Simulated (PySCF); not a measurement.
Compound: CH3F3SSi.
SMILES: `FC(F)(F)[SiH2]S`

Torsions of this conformer, `[F:1][C:2]([F:3])([F:4])[SiH2:5][SH:6]`: F1–C2–Si5–S6 -61°, H–S6–Si5–C2 -62°.

The closed-shell ground state was solved at several levels (PySCF, density fitting, gas phase, non-relativistic). Isolated species at its PBE0-D3(BJ)/def2-SVP geometry (one conformer only).

```tsv
level	basis functions	HOMO (eV)	LUMO (eV)	gap (eV)	dipole (D)
PBE0/pcSseg-1	131	-8.03	-0.18	7.85	1.62
KT3/pcSseg-2	272	-6.87	-1.18	5.69	1.56
```

(1) What might CAM-B3LYP/def2-SVPD (164 basis functions) give for the same quantities?

(2) Over all these levels, which gives the widest orbital gap and which the narrowest?

(3) How far do the dipole and the HOMO energy spread over the levels?

Answers

(1) HOMO -9.38 eV, LUMO 0.40 eV, gap 9.78 eV, dipole 1.82 D.

(2) CAM-B3LYP/def2-SVPD (range-separated hybrid) has the widest, 9.78 eV, and KT3/pcSseg-2 (GGA) the narrowest, 5.69 eV. Functional and basis both differ between the two, so the spread mixes both effects.

(3) The dipole runs from 1.56 to 1.82 D (mean 1.67 D) and the HOMO from -9.38 to -6.87 eV.

Wall time of the runs with 9 atoms in the input: PBE0/pcSseg-1 NMR shielding, 20 s; KT3/pcSseg-2 NMR shielding, 68 s; TDDFT CAM-B3LYP/def2-SVPD, 83 s. They ran on one thread of Arm Neoverse N1. The times give a sense of scale, and aren't a controlled comparison. The hosts were shared with other jobs, which can slow a run.
